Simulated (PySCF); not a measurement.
Identify the unknown among the candidates.

All candidates are C8H10OS.

| technique | computed result |
| --- | --- |
| 1H NMR | chemical shifts (computed TMS as zero) by class: 7.67 (2 H), 7.59 (1 H), 7.49 (2 H), 4.52 (1 H), 3.49 (1 H), 1.93 (3 H) ppm [GIAO PBE0/pcSseg-1] |
| NMR, other nuclei | isotropic shieldings of nuclei other than C and H, by class: 249 (1 O), 157 (1 S) ppm [GIAO PBE0/pcSseg-1] |
| Dipole | 3.97 D [PBE0/pcSseg-1] |
| Rotational structure | rotational constants A, B, C: 2.841, 0.653, 0.616 GHz [GFN2-xTB] |
| 13C NMR | chemical shifts (computed TMS as zero) by class: 137.6 (1 C), 134.9 (2 C), 134.5 (2 C), 133.2 (1 C), 71.9 (1 C), 43.6 (1 C) ppm [GIAO PBE0/pcSseg-1] |

Gas-phase values; electronic properties from PySCF, density fitting. Levels stand in brackets. One conformer (not necessarily the lowest) at the GFN2-xTB geometry, without solvent, vibrations or thermal averaging. Each NMR value is the plain mean over a class of atoms that symmetry, rotation or inversion makes alike.

Problem. Which candidate is it?
A. `Cc1ccc([S@@](C)=O)cc1`
B. `COc1cccc(SC)c1`
C. `C[S@@](=O)Cc1ccccc1`

Solution. C. It is `C[S@@](=O)Cc1ccccc1`. Numbering: `[CH3:1][S@@:2](=[O:3])[CH2:4][c:5]1[cH:6][cH:7][cH:8][cH:9][cH:10]1`. 8 carbons fall into 6 classes; from least to most shielded: substituted aromatic carbon [C5] (137.6 ppm), aromatic CH carbon [C7/C9] (134.9 ppm, 2 C), aromatic CH carbon [C6/C10] (134.5 ppm, 2 C), aromatic CH carbon [C8] (133.2 ppm), chain sp3 carbon bound to sulfur [C4] (71.9 ppm), S-methyl carbon [C1] (43.6 ppm). Hydrogen classes from least to most shielded: 2 H on the meta carbons, C7/C9 (7.67 ppm), 1 H on the para carbon, C8 (7.59 ppm), 2 H on the ortho carbons, C6/C10 (7.49 ppm), 1 H on an sp3 carbon bound to sulfur, C4 (4.52 ppm), 1 H on an sp3 carbon bound to sulfur, C4 (3.49 ppm), 3 H on an S-methyl carbon, C1 (1.93 ppm, a mean of values up to 0.9 ppm apart in this geometry). The other shieldings belong to: 249 ppm, sulfinyl oxygen [O3]; 157 ppm, sulfinyl sulfur [S2]. The optimised geometry has point group C1 and is an asymmetric top.

The others, at the same levels:
- `Cc1ccc([S@@](C)=O)cc1` fails: its computed 13C shifts are 156.7 (1 C), 145.8 (1 C), 134.7 (2 C), 128.2 (2 C), 53.2 (1 C), 24.0 (1 C) ppm, 1H shifts are 7.74 (2 H), 7.65 (2 H), 2.56 (3 H), 2.23 (3 H) ppm and rotational constant A is 3.055 GHz (against 2.841 GHz).
- `COc1cccc(SC)c1` fails: it has 8 carbon classes against 6; its computed 13C shifts are 166.6 (1 C), 149.4 (1 C), 135.5 (1 C), 119.1 (1 C), 116.6 (1 C), 108.9 (1 C), 55.7 (1 C), 18.8 (1 C) ppm, 1H shifts are 7.47 (1 H), 6.90 (1 H), 6.59 (1 H), 6.51 (1 H), 3.90 (3 H), 2.41 (3 H) ppm and rotational constant A is 2.222 GHz (against 2.841 GHz).

Each candidate is one conformer, not necessarily the lowest. Dipoles, sizes and rotational constants follow the conformer. The torsions of the flexible species, by atom-mapped SMILES:
- `[CH3:1][S@@:2](=[O:3])[CH2:4][c:5]1[cH:6][cH:7][cH:8][cH:9][cH:10]1`: C1–S2–C4–C5 64°, S2–C4–C5–C6 -114°
- `[CH3:1][c:2]1[cH:3][cH:4][c:5]([S@@:6]([CH3:7])=[O:8])[cH:9][cH:10]1`: C4–C5–S6–C7 -102°
- `[CH3:1][O:2][c:3]1[cH:4][cH:5][cH:6][c:7]([S:8][CH3:9])[cH:10]1`: C1–O2–C3–C4 179°, C6–C7–S8–C9 6°

Cost: 3 timed runs behind this (PBE0/pcSseg-1 NMR shielding; inputs of 20 atoms) needed 38 to 50 s of wall time each, on one thread of Arm Neoverse V1 (where recorded). Some hosts were shared, so the times are rough.
